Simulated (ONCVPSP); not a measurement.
**Logarithmic derivatives: S (Z = 16), ONCV**

```
Element                 : sulfur
Generator               : ONCVPSP 4.0.1
Type                    : optimised norm-conserving Vanderbilt (ONCV)
Functional              : LDA (Perdew-Zunger)
Relativity              : scalar-relativistic
Frozen core             : [Ne]
Valence charge          : 6
Reference configuration : 3s2 3p4
Partial waves           : 3s: rc 1.50 bohr, ncon 4, nbas 8, qcut 5.6 1/bohr, 1 projector; 3p: rc 1.40 bohr, ncon 4, nbas 8, qcut 7.1 1/bohr, 1 projector; d scattering state at 0.27 Ha: rc 1.40 bohr, ncon 5, nbas 8, qcut 5.9 1/bohr, 1 projector
Local potential         : polynomial inside 1.20 bohr (lpopt 5, dvloc0 0 Ha)
Core correction         : none
```

The phase is arctan(r·R′/R) of the radial function R(r), unwrapped; energies in Ha, scanned from -2 to 5 Ha. A pole is an energy at which the radial function vanishes at the test radius. The pseudo phase is shifted by a multiple of π to meet the all-electron one at the reference energy, and phase errors are pseudo minus all-electron; the curves can meet again beyond the range given. Levels narrower than the energy grid can be missing from the lists of poles.

```tsv
channel	radius (bohr)	reference energy (Ha)	poles, all-electron	poles, pseudo	unbroken range about the reference energy with phases within 0.05 rad	phase error 1 Ha above the reference energy (rad)
s	1.52	-0.64	2.07	1.49, 4.05	below 1.4	-0.011
p	1.42	-0.26	3.32	2.74	below 2.7	-0.010
d	1.42	0.27	3.20	3.31	below 4.7	+0.003
```

Phases in the d channel:

```
E (Ha)  all-electron  pseudo
 -1.98         1.064   1.065
 -1.80         1.032   1.034
 -1.62         0.996   0.997
 -1.44         0.953   0.954
 -1.26         0.902   0.903
 -1.08         0.841   0.842
 -0.90         0.765   0.767
 -0.72         0.673   0.674
 -0.54         0.557   0.558
 -0.36         0.413   0.414
 -0.18         0.237   0.238
  0.00         0.032   0.032
  0.18        -0.193  -0.193
  0.36        -0.416  -0.416
  0.54        -0.619  -0.618
  0.72        -0.790  -0.789
  0.90        -0.930  -0.929
  1.08        -1.044  -1.041
  1.26        -1.135  -1.132
  1.44        -1.210  -1.206
  1.62        -1.272  -1.268
  1.80        -1.324  -1.319
  1.98        -1.369  -1.363
  2.16        -1.408  -1.401
  2.34        -1.442  -1.435
  2.52        -1.473  -1.465
  2.70        -1.502  -1.492
  2.88        -1.528  -1.517
  3.06        -1.553  -1.540
  3.24        -1.576  -1.562
  3.42        -1.599  -1.583
  3.60        -1.622  -1.603
  3.78        -1.644  -1.623
  3.96        -1.667  -1.642
  4.14        -1.691  -1.662
  4.32        -1.716  -1.681
  4.50        -1.743  -1.702
  4.68        -1.773  -1.723
  4.86        -1.806  -1.746
```

Cost: the ONCVPSP run behind this took 1.5 s on one thread (processor not recorded).
